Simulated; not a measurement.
Which isomer of BClFHSi gives these data?

These gas-phase data were calculated for one isomer of BClFHSi at B3LYP-D3(BJ)/6-311G** (harmonic, unscaled wavenumbers; equilibrium rotational constants with average atomic masses):

- rotational constants: 5.865, 3.067, 2.051 GHz
- all wavenumbers above 1500 cm⁻¹: 2032
- dipole moment: 0.96 D (PBE0/def2-TZVPD)

Candidates:

(1) `FB([SiH])Cl`, a singlet
(2) `FB[Si]Cl`, a singlet

Assign the data to one candidate and say why.

Candidate (1). No mode falls between 2350 and 2900 cm⁻¹, where the B–H stretch of (2) would stand.

The same quantities for all candidates:

|  | rotational constants (GHz) | wavenumbers above 1500 cm⁻¹ | dipole (D) | E above the lowest, B3LYP-D3(BJ)/6-311G** (kcal/mol) |
| --- | --- | --- | --- | --- |
| (1) | 5.865, 3.067, 2.051 | 2032 | 0.96 | 0.2 |
| (2) | 7.978, 2.508, 2.04 | 2551 | 1.31 | 0.0 |

Each candidate is one conformer. Programs: an electronic-structure code.

Timing: 6 timed runs behind this (inputs of 5 atoms) took 1.9 to 20 s of wall time each (median 12 s), on 2 threads of Intel Xeon 6975P-C (Granite Rapids). The hosts were shared with other jobs. The program was a development build.
